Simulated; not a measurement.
Reactions of `[SiH3]S`.

Calculated with an electronic-structure code (gas phase, PBE0-D4/def2-TZVP geometries, no zero-point term in ΔE). CBS: MP2 limit from def2 TZ/QZ plus the TZ coupled-cluster correction, frozen cores. This one scheme is used for every species, atoms too. DFT in def2-TZVPP. No spin–orbit coupling; open shells (•) take unrestricted orbitals. Spin–orbit coupling would lower the free atoms: a little for S, Si. Each species was taken in one conformer, which may not be the lowest.

```csv
reaction,CCSD(T)/CBS(def2) (kJ/mol)
`[SiH3]S` + `[CH3]`• → `[SiH2]S`• + CH₄,-73
`[SiH3]S` + `CN[SiH](O)O` → `CN([SiH3])[SiH](O)O` + H₂S,?
`[SiH3]S` + `[SiH3]`• → `[SiH2]S`• + SiH₄,-8
`[SiH3]S` → H₂ + `[SiH]S`,?
`[SiH3]S` + `[SiH3]`• → `[SiH3][S]`• + SiH₄,?
`[SiH3]S` → 4 H• + S• + Si•,1706
`[SiH3]S` → H• + `[SiH2]S`•,399
`[SiH3]S` + `O[Si](Cl)(Cl)Cl` → `[SiH3]O[Si](Cl)(Cl)Cl` + H₂S,-52
`[SiH3]S` + `[OH][Al]([F])[F]` → `[F][Al]([F])[O][SiH3]` + H₂S,-53
`[SiH3]S` → H• + `[SiH3][S]`•,397
```

Task: Fill in the missing values. (An estimate is asked.)

Result: Computed: `[SiH3]S` + `CN[SiH](O)O` → `CN([SiH3])[SiH](O)O` + H₂S: +4.8 kJ/mol; `[SiH3]S` → H₂ + `[SiH]S`: +180.0 kJ/mol; `[SiH3]S` + `[SiH3]`• → `[SiH3][S]`• + SiH₄: -9.6 kJ/mol.

Largest T1 diagnostic: 0.016, for `[SiH]S`.

Wall-clock times of runs on species here (2 to 15 atoms): PBE0-D4/def2-TZVPP single point (16 runs), 0.05 to 9 s each on 2 to 4 threads, plus one NVIDIA H100 GPU for 2 of the runs; PBE0-D4/def2-TZVP vibrational analysis (13 runs), 0.15 s to 2.7 min each on 2 threads. They ran on AMD EPYC 7R13 or Arm Neoverse V1 (where recorded). Some hosts and some GPUs were shared, so the times are rough. The program was a development build.
